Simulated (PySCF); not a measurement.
A species of formula C5H4O2 has this rotational fingerprint, computed with CAM-B3LYP/def2-SVPD in PySCF (dipole) on a GFN2-xTB geometry, gas phase:

| Item | Value |
| --- | --- |
| Rotational constants | A = 8280, B = 2063, C = 1651 MHz |
| Dipole components | \|μa\| = 3.76 D, \|μb\| = 0.44 D, \|μc\| = 0.00 D |
| Inertial defect | 0.00 u·Å² |
| κ | -0.88 |

Question: Which structure is it? (One computed conformer of each.)
A. `[O:1]=[CH:2][c:3]1[cH:4][cH:5][cH:6][o:7]1` with O1–C2–C3–C4 0°
B. 2H-pyran-2-one (`O=C1C=CC=CO1`)

Answer: A. It is O=Cc1ccco1, an asymmetric top, point group Cs. The candidates at the same level (rigid rotor, commonest isotopes):

```tsv
SMILES	A (MHz)	B (MHz)	C (MHz)	μa (D)	μb (D)	μc (D)	Δ (u·Å²)	point group	rotor
O=Cc1ccco1	8280	2063	1651	3.76	0.44	0.00	0.00	Cs	asymmetric top
O=c1cccco1	5765	2913	1935	4.92	0.78	0.00	0.00	Cs	asymmetric top
```

`O=c1cccco1` has B 41 % too high. In the right answer the mirror of this Cs structure is the ab plane, so μc vanishes by symmetry. No structure here is proved a minimum.

Cost: of two timed runs behind this (TDDFT CAM-B3LYP/def2-SVPD; inputs of 11 atoms), the shorter needed 24 s of wall time and the longer 30 s, on one thread (processor not recorded).
